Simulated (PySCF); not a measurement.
Al2(mu-OMe)2(F)4 (C2H6Al2F4O2), SMILES C[O][Al]([F])[F].C[O][Al]([F])[F] (of the two monomers; the molecule is their bridged dimer), neutral, multiplicity 1.

Geometry optimised at B3LYP-D3(BJ)/def2-SVP. The isomer is the one that the SMILES or the coordinates give; other isomers of the formula were not compared. Other conformers were not sampled.

All values below come from PBE0/def2-SVP (PySCF).

Symmetry labels are those of the subgroup C2h that the program uses (full group C2h).

Problem. List the valence orbital energies around the gap with their symmetry. (Estimate from the structure and the level; the computed values follow.)

Solution. 
| orbital | symmetry | energy (eV) |
|---|---|---|
| HOMO−7 | Ag | -11.08 |
| HOMO−6 | Au | -11.08 |
| HOMO−5 | Bu | -11.01 |
| HOMO−4 | Bg | -10.84 |
| HOMO−3 | Au | -10.83 |
| HOMO−2 | Bg | -10.65 |
| HOMO−1 | Bu | -10.05 |
| HOMO | Ag | -9.79 |
| LUMO | Ag | -0.28 |
| LUMO+1 | Bu | 1.00 |
| LUMO+2 | Au | 1.22 |
| LUMO+3 | Ag | 1.84 |
